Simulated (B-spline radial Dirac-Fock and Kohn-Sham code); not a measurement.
**Neutral moscovium: differential elastic cross section for electrons at 50 eV**

Method: relativistic (Dirac) partial waves in the static field of the Dirac-Fock atom with Furness-McCarthy exchange, without polarisation or absorption potentials. Computed with a radial atomic solver. Below a few hundred eV the neglected polarisation potential matters, most of all at small angles.

```
θ (°)  dσ/dΩ (Å²/sr)  Sherman function
    0           19.2             0.000
    1           19.1            -0.002
    2           18.9            -0.004
    3           18.6            -0.006
    5           17.5            -0.010
    7           16.0            -0.014
   10           13.4            -0.022
   15           8.83            -0.038
   20           5.27            -0.057
   25           3.11            -0.066
   30           2.06            -0.031
   40           1.61             0.148
   50           1.52             0.288
   60           1.11             0.401
   70          0.609             0.454
   80          0.368             0.082
   90          0.406            -0.423
  100          0.499            -0.512
  110          0.482            -0.470
  120          0.365            -0.387
  130          0.244            -0.246
  140          0.195            -0.052
  150          0.260             0.041
  160          0.431             0.033
  170          0.622             0.015
  180          0.707             0.000
```

The total elastic cross section is 13.1 Å², the first transport cross section 5.98 Å² and the second, weighted with (3/2) sin²θ, 8.16 Å². The mean deflection is ⟨1 − cos θ⟩ = 0.458, and 18 % of the collisions scatter beyond 90°.

On this grid of angles the cross section has minima near 80°, 140°, from interference among the few low partial waves with large phase shifts.
